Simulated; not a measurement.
Consider the redistribution: `[SiH3][SiH2][O][SnH3]` + `N=CC[SiH3]` → `N=C[CH2][SnH3]` + `[SiH3]O[SiH2][SiH3]`.

Computed with an electronic-structure code on PBE0-D4/def2-TZVP structures; ΔE is electronic, products minus reactants. CCSD(T)/CBS is the MP2 limit (def2-TZVPP, def2-QZVPP) plus CCSD(T) − MP2 in def2-TZVPP, frozen cores. DFT in def2-TZVPP. def2 core potentials past Kr. For Sn outer-core shells are correlated without core-valence functions, which leaves a few kJ/mol of doubt a bond. Each species was taken in one conformer, which may not be the lowest.

Task: Is it downhill or uphill in electronic energy at CCSD(T)/CBS, and by how much? (An estimate is asked.)

Result: Computed: Downhill: ΔE = -60.4 kJ/mol.

Task: What do these levels give: ωB97X-V, r2SCAN, SCS-MP2/def2-TZVPP, MP2/def2-QZVPP, SCS-MP2/def2-QZVPP, HF/CBS(def2)? (An estimate is asked.)

Result: Computed: ωB97X-V -56.6, r2SCAN -57.4, SCS-MP2/def2-TZVPP -63.9, MP2/def2-QZVPP -65.6, SCS-MP2/def2-QZVPP -62.9, HF/CBS(def2) -63.1 kJ/mol.

Largest T1 diagnostic among the species: 0.014.

From PBE to PBE0 (25 % exact exchange), in def2-TZVPP and without D4, ΔE moves by −4.8 kJ/mol.

Wall times of runs on species here (11 to 12 atoms): PBE0-D4/def2-TZVPP single point (4 runs), 2.6 to 4.2 s each; CCSD(T)/def2-TZVPP single point (4 runs), 74 s to 5.6 min each. They ran on 2 to 4 threads of Arm Neoverse V1 or Arm Neoverse V2 (where recorded). Some hosts were shared, and the program was a development build.
